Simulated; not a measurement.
Family: cubic cages (RSiO1.5)8. Gas-phase values, no solvent. Each species was relaxed from one start; no search for lower structures was made at this level. Multiplicities of some members were assumed.

The numbers are results of PBE-D3(BJ)/def2-SVP, not measurements.

| species | HOMO–LUMO gap (eV) | dipole moment (D) | HOMO (eV) |
|---|---|---|---|
| R = H ((HSiO1.5)8 cube) | 6.83 | 0.00 | -7.20 |
| R = Cl | 6.26 | 0.00 | ? |
| R = OH ((OHSiO1.5)8 cube) | 6.26 | – | -7.17 |
| R = CH3 ((CH3SiO1.5)8 cube) | 6.47 | 0.00 | -6.46 |
| R = C2H5 ((C2H5SiO1.5)8 cube) | ? | – | -6.52 |
| R = CH2=CH ((CH2=CHSiO1.5)8 cube) | ? | – | ? |
| R = CF3 | 6.67 | 0.00 | -8.54 |
| R = OCH3 ((OCH3SiO1.5)8 cube) | 5.88 | – | -6.66 |
| R = SiH3 | 6.16 | 0.00 | -7.09 |
| R = NH2 | ? | – | -5.53 |

Q: Fill in the missing entries.

A: 
- R = Cl, HOMO (eV): -8.01
- R = C2H5 ((C2H5SiO1.5)8 cube), HOMO–LUMO gap (eV): 6.40
- R = CH2=CH ((CH2=CHSiO1.5)8 cube), HOMO–LUMO gap (eV): 5.05
- R = CH2=CH ((CH2=CHSiO1.5)8 cube), HOMO (eV): -6.57
- R = NH2, HOMO–LUMO gap (eV): 5.47
